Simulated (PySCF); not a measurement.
## Electric field gradients and quadrupole coupling constants

Compound: 2,6-lutidine, C₇H₉N.
Structure used (PBE0-D3(BJ)/def2-TZVP), in Å, numbered top down from 1:
```xyz
17
C7H9N angstrom
C     -2.2901   -1.0236    0.7415
C     -1.1195   -0.2262    0.2561
C     -1.2737    1.0880   -0.1751
C     -0.1579    1.7841   -0.6032
C      1.0729    1.1535   -0.5890
C      1.1453   -0.1631   -0.1442
C      2.4524   -0.8922   -0.1017
N      0.0677   -0.8313    0.2661
H     -3.1174   -0.9876    0.0287
H     -2.6615   -0.6281    1.6913
H     -1.9921   -2.0598    0.8922
H     -2.2541    1.5501   -0.1739
H     -0.2470    2.8088   -0.9466
H      1.9682    1.6678   -0.9188
H      2.2847   -1.9306    0.1788
H      2.9547   -0.8601   -1.0717
H      3.1278   -0.4380    0.6289
```

Field gradients from the PBE0/pcSseg-2 density (PySCF, non-relativistic), principal values in atomic units, ordered |Vxx| ≤ |Vyy| ≤ |Vzz|:

```csv
atom,Vxx,Vyy,Vzz
N8,0.3508,0.6921,-1.0430
```

**Question.** Find the asymmetry η = (Vxx − Vyy)/Vzz and the couplings χ = eQV/h (234.96 MHz × Q in barn × V in au), with Q(14N) = 0.02044 b.

**Answer.** 
```csv
atom,environment,nucleus,η,χzz (MHz),χxx (MHz),χyy (MHz)
N8,pyridine-type nitrogen,14N,0.33,-5.01,1.68,3.32
```

**Question.** What is Vzz at N8 in SI units (1 au = 9.71736 × 10²¹ V/m²)?

**Answer.** -1.0430 au = -10.135 × 10²¹ V/m².

**Question.** And the gradient at the other heavy atoms, for which no coupling is worked out here?

**Answer.** 
| atom | environment | Vzz (au) | η |
| --- | --- | --- | --- |
| C1 | benzylic-type carbon | -0.061 | 1.00 |
| C2 | substituted aromatic carbon | 0.373 | 0.33 |
| C3 | aromatic CH carbon | 0.280 | 0.31 |
| C4 | aromatic CH carbon | 0.416 | 0.22 |
| C5 | aromatic CH carbon | 0.281 | 0.31 |
| C6 | substituted aromatic carbon | 0.373 | 0.33 |
| C7 | benzylic-type carbon | -0.062 | 0.98 |

**Question.** What couplings would deuterons (Q(2H) = 0.00286 b) have in place of the hydrogens, at this geometry?

**Answer.** 
| atom | bonded to | bond length (Å) | Vzz (au) | η | χzz (kHz) |
| --- | --- | --- | --- | --- | --- |
| H9 | C1 | 1.093 | 0.2857 | 0.03 | 192 |
| H10 | C1 | 1.094 | 0.2844 | 0.03 | 191 |
| H11 | C1 | 1.089 | 0.2870 | 0.02 | 193 |
| H12 | C3 | 1.084 | 0.2959 | 0.07 | 199 |
| H13 | C4 | 1.084 | 0.2937 | 0.05 | 197 |
| H14 | C5 | 1.084 | 0.2959 | 0.07 | 199 |
| H15 | C7 | 1.089 | 0.2871 | 0.02 | 193 |
| H16 | C7 | 1.093 | 0.2854 | 0.03 | 192 |
| H17 | C7 | 1.094 | 0.2846 | 0.03 | 191 |

Isolated species at its PBE0-D3(BJ)/def2-TZVP geometry, gas phase.

Cost: the PBE0/pcSseg-2 NMR shielding run behind this (17 atoms in its input) took 3.9 min of wall time on 2 threads of Intel Xeon at 2.5 GHz, with a peak memory of 2.5 GiB. The host was shared, so the time is rough.
